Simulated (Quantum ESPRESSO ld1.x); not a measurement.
Species: U IV. Configuration: [Rn] 5f2 6f1 (not the ground configuration). Method: scalar-relativistic Kohn-Sham, PW91, spin-unpolarised, spherical densities, point nucleus; computed with ld1.x of Quantum ESPRESSO 7.5.

Normalised radial functions P(r) = r R(r), r in bohr:

r	5p	6s	6f
0.003248	0.0343	0.1235	0.0000
0.004509	0.0566	0.1326	0.0000
0.006209	0.0907	0.1303	0.0000
0.008619	0.1430	0.1085	0.0000
0.01187	0.2137	0.0604	0.0001
0.01648	0.3015	-0.0193	0.0002
0.02269	0.3802	-0.1146	0.0006
0.0315	0.4017	-0.1905	0.0018
0.04338	0.2900	-0.1796	0.0050
0.06022	-0.0105	-0.0321	0.0130
0.08293	-0.3932	0.1885	0.0295
0.1151	-0.5549	0.2743	0.0594
0.1585	-0.1636	0.0302	0.0975
0.2201	0.5773	-0.3434	0.1243
0.3055	0.7383	-0.2612	0.1015
0.4207	-0.1404	0.3118	0.0098
0.584	-1.2036	0.5440	-0.1252
0.8043	-1.3071	-0.0942	-0.2199
1.117	-0.6719	-0.8835	-0.2049
1.538	-0.1791	-0.9479	-0.0670
2.134	-0.0209	-0.4863	0.1633
2.939	-0.0010	-0.1276	0.3939
4.08	0.0000	-0.0142	0.5228
5.619	0.0000	-0.0006	0.4323
7.801	0.0000	0.0000	0.1909
10.74	0.0000	0.0000	0.0385
14.91	0.0000	0.0000	0.0024

5p: eigenvalue -239.32 eV, 3 radial nodes at r = 0.0597, 0.171, 0.405 bohr, <r> = 0.750 bohr, 90 % of the charge inside 1.07 bohr. 6s: eigenvalue -77.886 eV, 5 radial nodes at r = 0.0154, 0.0632, 0.163, 0.358, 0.777 bohr, <r> = 1.44 bohr, 90 % of the charge inside 2.04 bohr. 6f: eigenvalue -11.293 eV, 2 radial nodes at r = 0.432, 1.71 bohr, <r> = 4.66 bohr, 90 % of the charge inside 6.73 bohr.

The run behind this took 0.94 s of wall time on one thread (processor not recorded).
